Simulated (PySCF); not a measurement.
Computed IR spectrum (relative IR intensity) of a molecule C3H6BN3. The structure is a stationary point at B3LYP-D3(BJ)/def2-SVP. The values are those of a single conformer. Calculation: B3LYP-D3(BJ)/def2-SVP (PySCF). Harmonic, unscaled wavenumbers; measured fundamentals usually lie a few per cent lower.

ν (cm⁻¹): 39 (vw), 265 (m), 335 (m), 352 (m), 368 (m), 397 (w), 652 (w), 696 (w), 718 (w), 865 (vw), 984 (vw), 997 (m), 1319 (vs), 1399 (w), 1408 (m), 1586 (m), 1596 (vs), 1749 (vs), 2209 (w), 2965 (m), 3468 (m), 3607 (w), 3618 (w), 3707 (w), 3720 (w) (against the strongest line: vs over 80 %, s over 45 %, m over 15 %, w over 4 %, vw less)

Problem. Which molecule gave these data?
(A) C#C/C=N/B(N)N
(B) CB(N)/N=C\C#N
(C) CNB1N=CC=N1
(D) NB1C=NCN=C1

Solution. A, C#C/C=N/B(N)N
